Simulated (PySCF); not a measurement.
## V(CN)4: bond length varied

V(CN)4: V(IV) (d1), charge 0. The structure is a model geometry with rigid ligands and bond lengths from ionic radii, not a minimum; coordination tetrahedral, point group Td, metal–donor distances 1.86 Å.

The d shell alone is too small an active space for V(CN)4 (an active orbital has only 0.66 squared overlap with the free ion's shell): its levels, fitted parameters, g values and moments show what this model gives and aren't sound predictions.

```
9

V     0.000    0.000    0.000
C     1.074    1.074    1.074
N     1.746    1.746    1.746
C    -1.074   -1.074    1.074
N    -1.746   -1.746    1.746
C    -1.074    1.074   -1.074
N    -1.746    1.746   -1.746
C     1.074   -1.074   -1.074
N     1.746   -1.746   -1.746
```

Method (PySCF 2.14, density fitting): CASSCF(1,5) with orbitals averaged over all microstates of the shell, strongly contracted NEVPT2 on the averaged canonical orbitals; basis x2c-TZVPall on the metal, x2c-SVPall elsewhere; spin-free X2C; gas phase; spin-orbit coupling by state interaction with the mean-field operator over all roots.

All metal–ligand distances are scaled together.

| bond length | group | ground | next state (NEVPT2) / cm⁻¹ | orbital energies above the lowest (NEVPT2 fit) / cm⁻¹ | μeff(300 K) / μB |
| --- | --- | --- | --- | --- | --- |
| 1.711 Å | Td | 2E | 2T2 18483 | 0 0 18483 18483 18483 | 1.73 |
| 1.786 Å | Td | 2E | 2T2 17606 | 0 0 17606 17606 17606 | 1.73 |
| 1.860 Å | Td | 2E | 2T2 16491 | 0 0 16491 16491 16491 | 1.73 |
| 1.934 Å | Td | 2E | 2T2 15308 | 0 0 15308 15308 15308 | 1.73 |
| 2.009 Å | Td | 2E | 2T2 14182 | 0 0 14182 14182 14182 | 1.73 |

Question: With what power of the bond length does 10Dq, as fitted to the states, fall?

Answer: A log–log fit of these points gives 10Dq ∝ R^−1.7; a point-charge model has R^−5 (correlation -0.994).

At 1.711 Å, 1.786 Å, 1.860 Å, 1.934 Å, 2.009 Å the ground state is orbitally degenerate, so the regular structure would distort there (Jahn–Teller).

The geometry is a model, and the complex may not exist in this form. Charge-transfer states lie outside this active space and may come lower than some of these levels. NEVPT2 on the d shell alone tends to put d–d bands too high for such charged or covalently bound ions.

Timing: 5 timed runs behind this (inputs of 9 atoms) needed 8.9 to 13 s of wall time each (median 11 s), on one thread of Arm Neoverse V1. The hosts were shared, so the times are rough.
